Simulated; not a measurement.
Reactions of C3H8SeSi, SMILES `C=C[Se][SiH2]C`.

Program: an electronic-structure code. Geometries: PBE0-D4/def2-TZVP. ΔE: electronic, gas phase. CCSD(T)/CBS adds triple-zeta CCSD(T) − MP2 to the extrapolated MP2 energy (def2 sets, frozen cores). This one scheme is used for every species. DFT in def2-TZVPP. def2 core potentials past Kr. For Se, Te outer-core shells are correlated without core-valence functions, which leaves a few kJ/mol of doubt a bond. Scalar relativity is left out up to krypton. Each species was taken in one conformer, which may not be the lowest.

| reaction | CCSD(T)/CBS(def2) (kcal/mol) |
| --- | --- |
| `C=C[Se][SiH2]C` + `CC[Te]B(O)O` → `C[SiH2][Te]B(O)O` + `C=C[Se]CC` | ? |
| `C=C[Se][SiH2]C` + H₂O → `C=C[Se][SiH2]O` + CH₄ | -23.5 |
| `C=C[Se][SiH2]C` + `[CH3][AlH][CH]=N` → `C=C[Se]C=N` + `[CH3][AlH][SiH2]C` | 19.2 |
| `C=C[Se][SiH2]C` + `C=O` → `C[SiH2][Se]C=O` + `C=C` | -9.3 |
| `C=C[Se][SiH2]C` + `F[SiH](F)F` → `C=C[Se][Si](F)(F)F` + `C[SiH3]` | ? |
| `C=C[Se][SiH2]C` + `CC` → `CC[Se][SiH2]C` + `C=C` | 0.7 |
| `C=C[Se][SiH2]C` + `C=CCN[SiH3]` → `C=CC[Se]C=C` + `C[SiH2]N[SiH3]` | -9.1 |
| `C=C[Se][SiH2]C` + `C#N` → `C[SiH2][Se]C#N` + `C=C` | -2.9 |

**Question.** Fill in the missing values. (Estimate.)

**Answer.** The program gave: `C=C[Se][SiH2]C` + `CC[Te]B(O)O` → `C[SiH2][Te]B(O)O` + `C=C[Se]CC`: -0.5 kcal/mol; `C=C[Se][SiH2]C` + `F[SiH](F)F` → `C=C[Se][Si](F)(F)F` + `C[SiH3]`: +3.3 kcal/mol.

Largest T1 diagnostic: 0.015, for `C=O`.

Wall times of runs on species here (3 to 15 atoms): PBE0-D4/def2-TZVPP single point (23 runs), 0.2 to 8.5 s each on 2 to 4 threads, plus one NVIDIA H100 GPU for 7 of the runs; PBE0-D4/def2-TZVP relaxation (23 runs), 0.8 to 69 s each on 2 to 4 threads, plus one NVIDIA H100 GPU for 7 of the runs. They ran on various AMD EPYC, Arm Neoverse and Intel Xeon processors (where recorded). Some hosts and some GPUs were shared, so the times are rough. The program was a development build.
